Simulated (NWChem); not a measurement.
System: InH5O; SMILES of its parts O.[InH3]

```xyz
7

In    -0.0059    -0.3973     0.0000
H      0.9010    -0.4142     1.5053
H      0.9010    -0.4142    -1.5053
H     -1.7127    -0.7527     0.0000
O     -0.0861     2.0485     0.0000
H      0.4434     2.3303     0.7713
H      0.4434     2.3303    -0.7713
```
Atoms are numbered in this order, from 1.

Results from NWChem. All runs use the structure optimised with PBE-D3(BJ)/def2-SVP (def2 core potentials past Kr).

For level PBE0/3-21G, non-relativistic:

```
Item                         Result
---------------------------  ------
highest occupied level (eV)   -7.41
orbital gap (eV)               6.95
```

**Question.** How do the values read with level PBE0/STO-3G, non-relativistic instead?

**Answer.** 
| Property | Result |
|---|---|
| highest occupied level (eV) | -3.91 |
| orbital gap (eV) | 8.08 |
